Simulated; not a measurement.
System: NO, net charge 0, doublet state. SMILES: [N][O]
Geometry: optimised at B3LYP-D3(BJ)/def2-TZVP.

Wanted: vertical ionisation energy (to the singlet state of charge +1; each state is the SCF solution reached for its spin; for the singlet the Hartree-Fock reference is unstable and T1 is 0.022), in eV. Correlated levels leave the core frozen; radicals and triplets are spin-unrestricted; no spin-orbit term is included. No relativistic terms. CBS marks a two-point X^-3 extrapolation of the correlation energy; Hartree-Fock from the larger set.

```
level           program  vertical ionisation energy (eV)
--------------  -------  -------------------------------
PBE/def2-TZVPD  unnamed                             9.83
```

Task: Predict the CCSD(T)/CBS(aug-cc-pVTZ,aug-cc-pVQZ) result.

Result: 9.63 eV
